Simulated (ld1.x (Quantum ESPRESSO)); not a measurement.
## C (Z = 6) PAW: all-electron and pseudo phase curves

```
Element                 : C
Generator               : ld1.x (Quantum ESPRESSO) 7.5
Type                    : PAW
Functional              : BP86
Relativity              : non-relativistic
Frozen core             : [He]
Valence charge          : 4
Reference configuration : 2s2 2p2
Partial waves           : 2s (bound): rcut 0.70, rcutus 0.95 bohr; 2s channel at 1.55 Ry: rcut 0.70, rcutus 0.95 bohr; 2p (bound): rcut 2.30, rcutus 3.10 bohr; 2p channel at 0.05 Ry: rcut 2.30, rcutus 3.10 bohr; 3d channel at -0.05 Ry: rcut 2.50, rcutus 3.35 bohr; 3d channel at 1.55 Ry: rcut 2.50, rcutus 3.35 bohr
Local potential         : all-electron potential smoothed inside 0.80 bohr (lloc = -1)
Core correction         : a·sin(br)/r model core inside 0.70 bohr
Augmentation charge     : BESSEL, radius 0.70 bohr
```

The phase is arctan(r·u′/u) with u = r·R(r), unwrapped; energies in Ry, scanned from -3 to 5 Ry. A pole is an energy at which the radial function vanishes at the test radius. The pseudo phase is shifted by a multiple of π to meet the all-electron one at the reference energy, and phase errors are pseudo minus all-electron; the curves can meet again beyond the range given. Levels narrower than the energy grid can be missing from the lists of poles.

| channel | radius (bohr) | reference energy (Ry) | poles, all-electron | poles, pseudo | unbroken range about the reference energy with phases within 0.05 rad | phase error 1 Ry above the reference energy (rad) |
| --- | --- | --- | --- | --- | --- | --- |
| s | 3.63 | -1.02 | -0.97, 1.82 | -0.97, 1.82 | the whole range | -0.000 |
| p | 3.63 | -0.40 | -0.30, 2.03 | -2.79, -0.30 | -0.4 to 0.0 | +0.432 |
| d | 3.63 | -0.05 | 1.60, 4.74 | 1.60 | below 2.4 | -0.005 |

The ghost test of this file was not conclusive. Its overlap operator is not positive definite in a basis up to 400 Ry (lowest eigenvalue p -1.37), so the file is unfit for use: the generalised eigenproblem breaks down once the basis is large enough, and its test numbers describe a broken file.

Phases in the s channel:

| E (Ry) | all-electron | pseudo |
| --- | --- | --- |
| -3.00 | 1.403 | 1.403 |
| -2.52 | 1.385 | 1.385 |
| -2.04 | 1.358 | 1.358 |
| -1.56 | 1.309 | 1.309 |
| -1.08 | 0.495 | 0.495 |
| -0.60 | -1.842 | -1.842 |
| -0.12 | -2.043 | -2.043 |
| 0.36 | -2.874 | -2.874 |
| 0.84 | -4.306 | -4.306 |
| 1.32 | -4.597 | -4.597 |
| 1.80 | -4.709 | -4.709 |
| 2.28 | -4.787 | -4.787 |
| 2.76 | -4.876 | -4.876 |
| 3.24 | -5.058 | -5.058 |
| 3.72 | -6.064 | -6.066 |
| 4.20 | -7.469 | -7.470 |
| 4.68 | -7.689 | -7.690 |

The calculation behind this took 0.64 s (wall time) on one thread (processor not recorded).
